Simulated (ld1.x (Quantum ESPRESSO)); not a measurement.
# Scattering properties, TM potential for praseodymium (Pr)

| Property | Result |
| --- | --- |
| Element | praseodymium (Pr) |
| Generator | ld1.x (Quantum ESPRESSO) 7.5 |
| Type | norm-conserving Troullier–Martins (Kleinman–Bylander form) |
| Functional | PBE |
| Relativity | scalar-relativistic |
| Frozen core | [Kr] 4d10 |
| Valence charge | 13 |
| Reference configuration | 4f3 5s2 5p6 5d0 6s2 6p0 |
| Partial waves | 5p (bound): rc 2.15 bohr; 5d (bound, empty): rc 4.04 bohr; 4f (bound): rc 1.80 bohr; 5s (bound): rc 1.45 bohr |
| Local potential | the s channel |
| Core correction | Bessel-smoothed model core inside 1.10 bohr |

Occupied shells without a wave of their own: 6s. They enter only through the test configuration that unscreens the potential, and ld1.x also counts them in the model core charge.

The phase is arctan(r·u′/u) with u = r·R(r), unwrapped; energies in Ry, scanned from -5 to 5 Ry. A pole is an energy at which the radial function vanishes at the test radius. The pseudo phase is shifted by a multiple of π to meet the all-electron one at the reference energy, and phase errors are pseudo minus all-electron; the curves can meet again beyond the range given. Levels narrower than the energy grid can be missing from the lists of poles.

**Question.** For each channel, where are the poles, and over which energies does the pseudopotential scatter like the atom?

**Answer.**

```json
{"channel": "s", "radius (bohr)": "4.39", "reference energy (Ry)": "-2.87", "poles, all-electron": "0.42, 3.59", "poles, pseudo": "0.40, 3.48", "unbroken range about the reference energy with phases within 0.05 rad": "below 1.5", "phase error 1 Ry above the reference energy (rad)": "-0.000"}
{"channel": "p", "radius (bohr)": "4.39", "reference energy (Ry)": "-1.58", "poles, all-electron": "-1.56, 1.03, 4.39", "poles, pseudo": "-1.56, 1.01, 4.27", "unbroken range about the reference energy with phases within 0.05 rad": "below 2.1", "phase error 1 Ry above the reference energy (rad)": "-0.001"}
{"channel": "d", "radius (bohr)": "4.39", "reference energy (Ry)": "-0.15", "poles, all-electron": "0.04, 2.22", "poles, pseudo": "0.05, 2.32", "unbroken range about the reference energy with phases within 0.05 rad": "below 0.8", "phase error 1 Ry above the reference energy (rad)": "+0.081"}
{"channel": "f", "radius (bohr)": "4.39", "reference energy (Ry)": "-0.09", "poles, all-electron": "-0.08, 1.56, 4.10", "poles, pseudo": "-0.08, 1.60, 4.36", "unbroken range about the reference energy with phases within 0.05 rad": "below 2.2", "phase error 1 Ry above the reference energy (rad)": "+0.021"}
```

ld1.x takes every shell without a wave as core, so the model core holds the 6s electrons as well and exchange and correlation see them twice. This cancels in the reference configuration, but the file is broken for other ones, and its errors say nothing about a proper core correction.

Phases in the p channel:

```tsv
E (Ry)	all-electron	pseudo
-5.00	1.465	1.465
-4.74	1.462	1.462
-4.48	1.459	1.459
-4.22	1.455	1.455
-3.96	1.451	1.451
-3.70	1.446	1.446
-3.44	1.441	1.441
-3.18	1.435	1.435
-2.92	1.428	1.428
-2.66	1.420	1.420
-2.40	1.410	1.410
-2.14	1.398	1.398
-1.88	1.378	1.378
-1.62	1.249	1.249
-1.36	-1.769	-1.769
-1.10	-1.808	-1.808
-0.84	-1.856	-1.856
-0.58	-1.935	-1.936
-0.32	-2.105	-2.107
-0.06	-2.675	-2.689
0.20	-4.006	-4.023
0.46	-4.466	-4.473
0.72	-4.620	-4.625
0.98	-4.701	-4.705
1.24	-4.759	-4.765
1.50	-4.814	-4.822
1.76	-4.880	-4.893
2.02	-4.987	-5.017
2.28	-5.253	-5.370
2.54	-6.394	-6.772
2.80	-7.392	-7.478
3.06	-7.622	-7.656
3.32	-7.715	-7.735
3.58	-7.767	-7.781
3.84	-7.802	-7.814
4.10	-7.829	-7.839
4.36	-7.851	-7.862
4.62	-7.872	-7.883
4.88	-7.892	-7.905
```

Time and hardware: the calculation behind this took 3 s of wall time on one thread (processor not recorded).
